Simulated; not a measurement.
All-electron atom: the radon ion Rn53+ in [Ar] 3d10 4s2 4p3.

All-electron calculation, Dirac Kohn-Sham, PBE, spin-unpolarised, spherical densities, finite nucleus; open shells fill j = l - 1/2 first; Fermi nuclear charge, rms radius 5.6915 fm. Program: a radial shooting solver on a logarithmic mesh with Libxc functionals.

Energy parts (eV):
| part | energy |
|---|---|
| total | -584049.72 |
| kinetic | 702206.54 |
| electron-nucleus | -1383744.12 |
| Hartree | 105876.52 |
| exchange-correlation | -8388.66 |

Orbitals (lengths in bohr, moments of r in powers of bohr; <r^-3> diverges for s and p1/2; r(max) is where P^2 peaks):
orbital,occ.,eigenvalue (eV),<r^-3>,<1/r>,r(max)
1s1/2,2,-101302.3,-,109.2,0.009127
2s1/2,2,-20810.86,-,27.28,0.05362
2p1/2,2,-20153.46,-,27.24,0.03886
2p3/2,4,-17394.67,27800,21.12,0.04703
3s1/2,2,-7170.458,-,10.16,0.1498
3p1/2,2,-6878.839,-,10.07,0.1391
3p3/2,4,-6230.365,7000,8.467,0.1549
3d3/2,4,-5768.192,1239,8.347,0.1194
3d5/2,6,-5630.387,990.7,8.003,0.1237
4s1/2,2,-3466.960,-,4.913,0.3161
4p1/2,2,-3338.832,-,4.841,0.3102
4p3/2,1,-3118.886,2457,4.285,0.3347

The highest occupied level is 4p3/2 at -3118.9 eV. For comparison, the ionisation energy in NIST's Atomic Spectra Database is 3149 eV (theoretical). In exact Kohn-Sham theory the highest level is minus the ionisation energy, but local and semilocal functionals leave it too shallow, through self-interaction and a potential that decays too fast; potentials with the right tail come closer. The density falls to 0.001 e/bohr^3 at r = 0.82 bohr. Summed over all electrons, <r^2> = 1.105 bohr^2, which gives a Langevin (diamagnetic) susceptibility term of -0.875 x 10^-6 cm^3/mol. The electron density at the nucleus is 3.768e+06 e/bohr^3.

Beside tabulated values, note that spin-unpolarised runs miss the spin-polarisation part of the exchange energy of open shells.

The run behind this took 0.08 s of wall time on one thread (processor not recorded).
